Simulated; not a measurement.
`CC1=C[CH]1[SnH3]` + `OCS` → `SC[O][SnH3]` + `CC1=CC1`  (ligand exchange at the Sn–C bond)

Isolated molecules relaxed with PBE0-D4/def2-TZVP; ΔE leaves out vibrations. CCSD(T)/CBS adds triple-zeta CCSD(T) − MP2 to the extrapolated MP2 energy (def2 sets, frozen cores). DFT in def2-TZVPP. B3LYP here is the variant with VWN-RPA as its local correlation; programs differ in this. def2 core potentials past Kr. For Sn outer-core shells are correlated without core-valence functions, which leaves a few kJ/mol of doubt a bond. Each species was taken in one conformer, which may not be the lowest.

(1) Is it downhill or uphill in electronic energy at CCSD(T)/CBS, and by how much? (Estimate.)

(2) What do these levels give: PBE-D4, PBE0-D4, B2PLYP, PBE0, B3LYP, HF/def2-TZVPP, SCS-MP2/def2-TZVPP, CCSD(T)/def2-TZVPP, HF/def2-QZVPP, HF/CBS(def2), MP2/CBS(def2), CCSD/CBS(def2)? (An estimate is asked.)

Largest T1 diagnostic among the species: 0.014.

## Answers

(1) The calculation gave: Downhill: ΔE = -60.6 kJ/mol.

(2) The calculation gave: PBE-D4 -59.6, PBE0-D4 -57.7, B2PLYP -63.2, PBE0 -57.3, B3LYP -63.2, HF/def2-TZVPP -67.8, SCS-MP2/def2-TZVPP -59.8, CCSD(T)/def2-TZVPP -57.9, HF/def2-QZVPP -68.5, HF/CBS(def2) -68.6, MP2/CBS(def2) -58.8, CCSD/CBS(def2) -60.3 kJ/mol.

In def2-TZVPP, CCSD(T) changes the Hartree–Fock value by +9.8 kJ/mol (the triples alone add −0.3 kJ/mol) and MP2 changes it by +11.7 kJ/mol.

Wall-clock times of runs on species here (7 to 13 atoms): PBE-D4/def2-TZVPP single point (4 runs), 1.1 to 3.1 s each on 2 to 4 threads, plus one NVIDIA H100 GPU for one of the runs; CCSD(T)/def2-TZVPP single point (4 runs), 12 s to 2.9 min each on 2 to 4 threads, plus one NVIDIA H100 GPU for one of the runs. They ran on various AMD EPYC, Arm Neoverse and Intel Xeon processors. The hosts and some GPUs were shared, so the times are rough. The program was a development build.
